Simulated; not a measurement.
Problem. Neutral radon, [Rn]. All-electron calculation, non-relativistic Kohn-Sham, exchange-only LDA, spin-polarised, spherical densities, point nucleus. Program: a radial shooting solver on a logarithmic mesh with Libxc functionals. Every spin shell is full or empty, so the densities are truly spherical. Functionals are evaluated on that one density, not self-consistently. Rank these exchange functionals by their error against the exact value of the orbitals, and give that value: LDA, B88, PBE, revPBE, PW91, OPTX, AM05, SOGGA, APBE.

Solution. Exact: -387.178 hartree. From best to worst, with 100 (|E| - |E exact|)/|E exact| (equal figures are ties): PW91 +0.01, B88 +0.03, APBE +0.20, revPBE -0.30, PBE -0.37, SOGGA -1.79, OPTX +1.93, AM05 -3.53, LDA -3.71.

The calculation behind this took 0.41 s of wall time on one thread (processor not recorded).
